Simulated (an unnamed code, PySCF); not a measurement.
CH5FGaNO, SMILES [O]([Ga]([NH2])[F])C. Atoms are numbered in the order given.

```xyz
10

Ga    -0.2173     0.1985     0.2101
F     -1.8896     0.4112     0.6842
O      0.0602    -1.0537    -1.0222
C      1.3318    -1.3796    -1.5298
H      1.2520    -2.3119    -2.1145
H      1.7299    -0.5988    -2.2074
H      2.0870    -1.5520    -0.7374
N      1.0546     1.1648     1.0522
H      0.8108     1.9363     1.6635
H      2.0093     1.2242     0.7174
```
Charge 0, spin multiplicity 1.

Coordinates come from a B3LYP-D3(BJ)/def2-SVP optimisation. The structure was generated by enumeration; whether it is a known compound was not checked. Other conformers were not sampled.

Vertical ionisation energy (IE) and electron affinity (EA) in eV. Rows of orbital energies are one-electron estimates. Where ΔSCF, EOM or ADC give a negative EA the extra electron is unbound and the value depends on the basis.

```csv
level,IE,EA
"−ε(HOMO), −ε(LUMO), HF/def2-TZVP (PySCF)",11.43,-2.33
"−ε(HOMO), −ε(LUMO), PBE/def2-TZVP (PySCF)",6.28,1.73
"ΔSCF, CAM-B3LYP/def2-SVPD (unnamed code), final states of multiplicity 2 and 2",10.31,-0.36
"ΔSCF, PBE/def2-SVPD (unnamed code), final states of multiplicity 2 and 2",9.54,-0.15
```

Q: What vertical singlet–triplet gap does ΔSCF give with CAM-B3LYP/def2-SVPD (unnamed code) and with PBE/def2-SVPD (unnamed code)? (Estimate from the structure and the level; the computed values follow.)

A: 5.34 and 4.55 eV (triplet above singlet where positive).
